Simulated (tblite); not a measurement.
A tight-binding relaxation on `C(=S)=C(C#C[CH2])/C=C\C` [radical].

Computed with GFN2-xTB geometry optimisation, gas phase (tblite 0.8.0). Start geometry: from a force field or distance geometry. The input is one job of a driver script: a line of settings, then coordinates in Å.

Command:
```bash
OMP_NUM_THREADS=1 python probes_run.py task.json out
```

Input:
```
{"job": {"kind": "relax", "xc": "GFN2-xTB", "basis": "xTB"}, "charge": 0, "multiplicity": 2}
C      3.902900    -0.805700     0.083600
C      2.535600    -0.251900     0.201800
C      1.437100     0.208200     0.327100
C      0.111400     0.799600     0.452400
C     -0.201400     1.854000    -0.216800
S     -0.601000     3.174600    -1.073900
C     -0.809500     0.137300     1.379000
C     -1.920400    -0.448600     1.010500
C     -2.412200    -0.544800    -0.373800
H      4.654800    -0.036000    -0.029300
H      3.941800    -1.661200    -0.586400
H     -0.556400     0.131100     2.440900
H     -2.537100    -0.908100     1.796000
H     -2.407800    -1.584100    -0.738300
H     -1.714700     0.039600    -1.016200
H     -3.430700    -0.094900    -0.400600
```

Task: Give the output.

Result: 
```
step      E/eV     max force
  0    -645.21448    5.537
  1    -645.35175    6.217
  2    -645.75855    1.453
  3    -645.84058    1.022
  4    -645.90937    1.497
  5    -645.95489    1.104
  6    -645.98752    0.562
  7    -646.00796    0.360
  8    -646.02040    0.329
  9    -646.02826    0.263
... (128 lines left out)
138    -646.34919    0.023
139    -646.34926    0.015
140    -646.34930    0.018
141    -646.34933    0.014
142    -646.34935    0.018
143    -646.34936    0.013
144    -646.34938    0.014
145    -646.34939    0.012
146    -646.34941    0.010
147    -646.34942    0.008
```

«max force» is the largest atomic force in eV/Å.

Main results: energy lowered by 26.2 kcal/mol over 147 steps; largest atomic force 0.008 eV/Å at the end.

Task: Where do the atoms end?

Result: 1.041 Å rms from the input after alignment:
```
atom  x, y, z in Å
C1     4.1139   -0.2168    0.3367
C2     2.7960   -0.0461    0.2344
C3     1.5688    0.0766    0.1671
C4     0.1923    0.2277    0.1001
C5    -0.2202    1.1983   -0.7250
S6    -0.4698    2.4189   -1.6569
C7    -0.6513   -0.6433    0.9088
C8    -1.9800   -0.7156    0.8621
C9    -2.8576    0.0808   -0.0405
H10    4.7932    0.3889   -0.2360
H11    4.5275   -0.9621    0.9928
H12   -0.0955   -1.2724    1.5897
H13   -2.4787   -1.4019    1.5326
H14   -3.8104   -0.4204   -0.1930
H15   -2.3786    0.2329   -1.0072
H16   -3.0571    1.0635    0.3904
```

Task: Estimate the wall time. Hardware: Arm Neoverse V1, one thread, no GPU, on a shared host.

Result: About 1.2 s.
Labels such as C1 count atoms from 1, the log's own numbers from 0.
